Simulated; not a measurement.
Consider the redistribution: `[OH][Zn-]1[O]C(C(F)(F)F)=CC(C(F)(F)F)=[O+]1` + `O[Si@H](Cl)[Si@H](F)Cl` → `[F][Zn-]1[O]C(C(F)(F)F)=CC(C(F)(F)F)=[O+]1` + `O[Si@@H](Cl)[Si@@H](O)Cl`.

Calculated with an electronic-structure code (gas phase, PBE0-D4/def2-TZVP geometries, no zero-point term in ΔE). CCSD(T)/CBS adds triple-zeta CCSD(T) − MP2 to the extrapolated MP2 energy (def2 sets, frozen cores). DFT in def2-TZVPP. B3LYP here is the variant with VWN-RPA as its local correlation; programs differ in this. Scalar relativity is left out up to krypton. One conformer a species, not always the lowest.

Task: Is it downhill or uphill in electronic energy at CCSD(T)/CBS, and by how much? (Estimate.)

Result: Computed: Nearly level: ΔE = -0.01 eV.

Task: What do these levels give: PBE-D4, PBE0-D4, ωB97M-V, PBE0, B3LYP, CCSD(T)/def2-TZVPP? (Estimate.)

Result: The calculation gave: PBE-D4 0.03, PBE0-D4 -0.01, ωB97M-V -0.01, PBE0 0.00, B3LYP 0.02, CCSD(T)/def2-TZVPP 0.01 eV.

Largest T1 diagnostic among the species: 0.016.

From PBE to PBE0 (25 % exact exchange), in def2-TZVPP and without D4, ΔE moves by −0.04 eV. In def2-TZVPP, CCSD(T) changes the Hartree–Fock value by +0.11 eV (the triples alone add +0.01 eV) and MP2 changes it by +0.14 eV.

Wall-clock time of a run on species here: PBE0-D4/def2-TZVP vibrational analysis, 2.5 min. It ran on one NVIDIA H100 GPU, with 11 threads (processor not recorded). Development build of the program.
